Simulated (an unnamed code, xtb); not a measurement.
One start, two levels: [HfBr3]+ (intended: SMILES [Br][Hf+]([Br])[Br]), every atom displaced at random, sigma 0.40 A.

```xyz
4

Hf    -0.8642     0.0073     1.1818
Br     1.6978    -2.0342     0.5595
Br    -2.2735    -0.1511    -0.3265
Br     1.4400     2.1780    -1.4148
```
Charge +1, spin multiplicity 1.

With GFN2-xTB as run in xtb the first stationary point (minimum) lies 161.2 kcal/mol below the start; the intended bonds are there; point group C3v.

Question: What does B3LYP (VWN5)-D3(BJ)/def2-TZVP with def2 ECPs, restricted in the unnamed code give from the same start?

Answer: The same connectivity: the first stationary point (minimum) lies 193.2 kcal/mol below the start; the intended bonds are there; point group C3v.
Distances (Å): Hf1–Br2 2.423, Hf1–Br3 2.423, Hf1–Br4 2.423; angles (°): Br2–Hf1–Br3 109.8, Br2–Hf1–Br4 109.8, Br3–Hf1–Br4 109.8. Spin–orbit coupling is left out, which matters for heavy atoms. Bonds are judged by distance (1.2 times the sum of covalent radii, 1.32 for bridging hydrogen, 1.5 where pieces are held stiffly; atoms across a flat four-ring of two O, N, S or halogen bridges, and doubly bridged s-block atoms, are not joined).
